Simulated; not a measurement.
`F[C@H]1O[Si@H]1[GeH3]` + silanol → `[SiH3][O][GeH3]` + `FC1O[SiH2]1`  (cleavage of the Ge–Si bond)

Computed with an electronic-structure code on PBE0-D4/def2-TZVP structures; ΔE is electronic, products minus reactants. CCSD(T)/CBS is the MP2 limit (def2-TZVPP, def2-QZVPP) plus CCSD(T) − MP2 in def2-TZVPP, frozen cores. DFT in def2-TZVPP. HSE06 is defined as in plane-wave codes. For Ge outer-core shells are correlated without core-valence functions, which leaves a few kJ/mol of doubt a bond. Scalar relativity is left out up to krypton.

`F[C@H]1O[Si@H]1[GeH3]`:

Z-matrix (Å, degrees):
```
C
O 1 1.409
Si 1 1.827 2 61.5
F 1 1.362 2 112.7 3 113.9
H 1 1.089 2 114.0 3 -120.9
Ge 3 2.369 1 120.7 2 98.5
H 3 1.485 1 120.4 2 -95.7
H 6 1.531 3 109.3 1 -6.7
H 6 1.536 3 109.8 1 -127.4
H 6 1.536 3 108.9 1 113.6
```

`O[SiH3]`:

```xyz
6

O     0.743   -1.025    0.200
Si   -0.168    0.282   -0.220
H     0.743   -1.293    1.119
H    -1.610    0.066    0.078
H     0.024    0.459   -1.677
H     0.268    1.510    0.500
```

`[SiH3][O][GeH3]`:

Z-matrix (Å, degrees):
```
Si
O 1 1.633
H 1 1.484 2 108.2
H 1 1.490 2 111.0 3 120.0
H 1 1.490 2 111.0 3 -120.0
Ge 2 1.776 1 134.7 3 179.5
H 6 1.532 2 105.5 1 -179.4
H 6 1.538 2 108.4 1 60.7
H 6 1.538 2 108.4 1 -59.6
```

`FC1O[SiH2]1`:

Z-matrix (Å, degrees):
```
C
O 1 1.418
Si 1 1.819 2 61.0
F 1 1.360 2 112.6 3 113.9
H 1 1.089 2 113.7 3 -121.2
H 3 1.476 1 120.6 2 99.0
H 3 1.478 1 123.6 2 -96.1
```

| level | ΔE (eV) |
| --- | --- |
| BLYP-D4 | -0.12 |
| HSE06 | -0.02 |

Question: What does CCSD(T)/CBS give? (An estimate is asked.)

Answer: Computed: -0.14 eV. The listed levels differ from it by 0.02, 0.12 eV.

Question: What do rigid-rotor, harmonic-oscillator terms from PBE0-D4/def2-TZVP frequencies (298.15 K, 1 bar) make of the CCSD(T)/CBS value? (An estimate is asked.)

Answer: the program gave: ΔZPE = -0.04 eV, ΔH = -0.19 eV, ΔS = 8 J/(mol·K), ΔG = -0.22 eV. Modes under 50 cm⁻¹ make the entropy rough.

Largest T1 diagnostic among the species: 0.015.

At CCSD(T), def2-SVP lies −0.16 eV from the extrapolated value and def2-TZVPP −0.05 eV. In def2-TZVPP, CCSD(T) changes the Hartree–Fock value by +0.26 eV (the triples alone add +0.03 eV) and MP2 changes it by +0.22 eV. From PBE to PBE0 (25 % exact exchange), in def2-TZVPP and without D4, ΔE moves by −0.06 eV.

CCSD(T)/CBS has its own doubt, a few kJ/mol and more with outer-core shells, so smaller differences from it don't rank the levels.

Wall-clock times of runs on species here (6 to 10 atoms): BLYP-D4/def2-TZVPP single point (4 runs), 0.9 to 2.4 s each; PBE0-D4/def2-TZVPP single point (4 runs), 1 to 3.9 s each; CCSD(T)/def2-SVP single point (4 runs), 0.4 to 9.5 s each; PBE0-D4/def2-TZVP relaxation (4 runs), 6 to 77 s each; CCSD(T)/def2-TZVPP single point (4 runs), 5.5 s to 4.1 min each; PBE0-D4/def2-TZVP vibrational analysis (4 runs), 22 s to 3 min each. They ran on 2 to 4 threads of Arm Neoverse V1 (where recorded). Some hosts were shared, so the times are rough. The program was a development build.
